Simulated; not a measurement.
Bonds to the group Y in adamantane-like cage (HGe)3(YGe)O6. All species are isolated molecules in the gas phase. Each species was relaxed from one start; no search for lower structures was made at this level. Strings in code marks are SMILES.

Level of theory: B3LYP-D3(BJ)/def2-SVP // PBE0-D3(BJ)/def2-SVP run with an electronic-structure code. B3LYP has the VWN-RPA correlation part, as in Gaussian.

A: Y = phenyl
B: Y = vinyl (adamantane-like cage (HGe)3(vinylGe)O6)
C: Y = trifluoromethyl (adamantane-like cage (HGe)3(trifluoromethylGe)O6)
D: Y = ethyl (adamantane-like cage (HGe)3(ethylGe)O6)
E: Y = cyclopentyl
F: Y = isopropyl (adamantane-like cage (HGe)3(isopropylGe)O6)

Question: A design calls for the lowest HOMO in this set. Which member fits?

Answer: C (-8.77 eV); next is D (-8.31 eV).
